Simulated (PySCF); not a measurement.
Correlation energy of Cm⁸⁵⁺ (curium, charge +85)

[Ne] 3s1, 2S determinant. All numbers are calculated (PySCF 2.14, scalar relativity by spin-free X2C-1e, in an uncontracted even-tempered set (16 s from 32 bohr⁻², ratio 2.5; 13 p from 42 bohr⁻², ratio 2.5; 4 d from 150 bohr⁻², ratio 2.7; 4 f from 230 bohr⁻², ratio 2.7)). Frozen: 1s2; 9 electrons correlated; the 18 highest virtual orbitals of each spin left out.

```json
{"level": "CCSD", "correlation energy (mhartree)": "-393.77"}
{"level": "(T)", "correlation energy (mhartree)": "-0.04"}
{"level": "CCSD(T)", "correlation energy (mhartree)": "-393.81"}
```

Diagnostics: T1 = 2.2e-05, D1 = 0.0001, largest double amplitude 0.001.

Cost of the coupled-cluster step: about 22 core-seconds, for 9 correlated electrons.

Iterations:

```
CC2 = 0
CCSD nocc = (np.int64(5), np.int64(4)), nmo = (84, 84)
frozen orbitals [[0, 85, 86, 87, 88, 89, 90, 91, 92, 93, 94, 95, 96, 97, 98, 99, 100, 101, 102], [0, 85, 86, 87, 88, 89, 90, 91, 92, 93, 94, 95, 96, 97, 98, 99, 100, 101, 102]]
max_cycle = 100
direct = 0
conv_tol = 1e-08
conv_tol_normt = 1e-06
diis_space = 8
diis_start_cycle = 0
Init t2, MP2 energy = -0.393268410465193
Init E_corr(UCCSD) = -0.393268410465193
cycle = 1  E_corr(UCCSD) = -0.393747076481839  dE = -0.000478666017  norm(t1,t2) = 0.000124297
cycle = 2  E_corr(UCCSD) = -0.39376608965225  dE = -1.90131704e-05  norm(t1,t2) = 2.62281e-06
cycle = 3  E_corr(UCCSD) = -0.393766261478883  dE = -1.71826633e-07  norm(t1,t2) = 7.51807e-08
cycle = 4  E_corr(UCCSD) = -0.393766261858769  dE = -3.79885789e-10  norm(t1,t2) = 3.12119e-10
UCCSD converged
E(UCCSD) = -20513.35043149145  E_corr = -0.3937662618587688
UCCSD(T) correction = -3.75332885269998e-05
```

At this charge the one-electron X2C treatment keeps the bare 1/r₁₂, with no two-electron picture change or Breit term. The effect here is smaller than on the frozen 1s shell; and a scalar Hamiltonian misses the large spin-orbit splitting of the p shells, which matters for ns² → np² pairs.
